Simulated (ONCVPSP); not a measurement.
## Transferability test, ONCV potential for Np

ONCVPSP 4.0.1 input, shortened (lines: element, Z, core and valence counts, functional; n l f; lmax; l rc ep ncon nbas qcut; lloc lpopt rc5 dvloc0; l nproj debl; icmod fcfact rcfact), BLYP, fully relativistic:

```
  Np 93.00   13    5  -106131      upf
    1    0    2.00
    2    0    2.00
    2    1    6.00
    3    0    2.00
    3    1    6.00
    3    2   10.00
    4    0    2.00
    4    1    6.00
    4    2   10.00
    4    3   14.00
    5    0    2.00
    5    1    6.00
    5    2   10.00
    5    3    4.00
    6    0    2.00
    6    1    6.00
    6    2    1.00
    7    0    2.00
    3
    0    2.35    0.00    4    7    4.70
    1    1.85    0.00    5    8    4.50
    2    4.00    0.00    4    8    4.30
    3    1.90    0.00    4    8    8.20
    4    5    1.60    0.00
    0    2    2.60
    1    1    1.40
    2    2    1.90
    3    1    3.30
    0    0.00    0.00
```

Open shells are filled in proportion to 2j + 1.

Energies are relative to the spin-unpolarised reference configuration 5f4 6s2 6p6 6d1 7s2; without spin polarisation the order of configurations can differ from experiment. Not all tests gave a result: 1 of 4 tests not solved or not reliable.

| valence configuration | charge | ΔE all-electron (eV) | error AE − PS (meV) |
| --- | --- | --- | --- |
| 5f4 6s2 6p6 6d1 7s1 | +1 | 6.747 | -0.2 |
| 5f4 6s2 6p6 6d1 7s0 | +2 | 19.065 | -1.4 |
| 5f3 6s2 6p6 6d2 7s2 | 0 | 2.946 | +80 |

Levels in the configuration 5f4 6s2 6p6 6d1 7s1:

| level | all-electron (eV) | pseudo (eV) |
| --- | --- | --- |
| 5f j=7/2 | -9.642 | -9.655 |
| 5f j=5/2 | -10.610 | -10.624 |
| 6s j=1/2 | -55.678 | -55.690 |
| 6p j=3/2 | -27.588 | -27.587 |
| 6p j=1/2 | -37.210 | -37.214 |
| 6d j=5/2 | -7.561 | -7.558 |
| 6d j=3/2 | -8.168 | -8.164 |
| 7s j=1/2 | -9.435 | -9.435 |

Note: no bound ghost flagged; GHOST(+) flagged for s at 18.3 eV, p3/2 at 22.1 eV.

Cost: the ONCVPSP run behind this took 6.8 s of wall time on one thread (processor not recorded).
